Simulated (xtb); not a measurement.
H12Si5, triplet, at a GFN2-xTB geometry of the parent state (a higher spin typed on purpose: for a closed-shell molecule this is an excited state). This is neopentasilane, Si(SiH3)4. Its frontier levels are nearly threefold degenerate, and the run's electronic smearing spreads the unpaired electrons over them in fractional occupations, so this is not a single triplet configuration.

The xtb input:
```
$ xtb mol.xyz --gfn 0 --chrg 0 --uhf 2 --json

# file mol.xyz
17

Si    -0.39987379    -0.88118962    -2.13497317
Si     0.00008728     0.00003811    -0.00007686
Si    -0.01936908     2.34160751    -0.10489889
Si    -1.67154749    -0.72989766     1.47203667
Si     2.09073072    -0.73054627     0.76788792
H     -1.68998104    -0.45654750    -2.68313463
H     -0.41130091    -2.34577006    -2.14253522
H      0.61550825    -0.47256910    -3.10822246
H      0.23433488     2.96233684     1.19721786
H     -1.30379917     2.87015447    -0.56972258
H      0.99732510     2.86932833    -1.01760325
H     -3.00679306    -0.28341603     1.06836245
H     -1.73661000    -2.19012134     1.56527369
H     -1.46866158    -0.23902180     2.83697536
H      2.17817573    -2.19028969     0.84962613
H      3.18787523    -0.30048259    -0.10188489
H      2.40353971    -0.22377048     2.10598823
```

Question: Give the total energy at the level GFN0-xTB run with xtb 6.7.1.

Answer: -426.9675 eV

Question: Predict the partial charges in atom order from GFN0-xTB. (They come from its electronegativity equilibration model, which sees the geometry and total charge but not the spin state.)

Answer: Si1 0.37, Si2 0.08, Si3 0.37, Si4 0.37, Si5 0.37, H6 -0.13, H7 -0.13, H8 -0.13, H9 -0.13, H10 -0.13, H11 -0.13, H12 -0.13, H13 -0.13, H14 -0.13, H15 -0.13, H16 -0.13, H17 -0.13
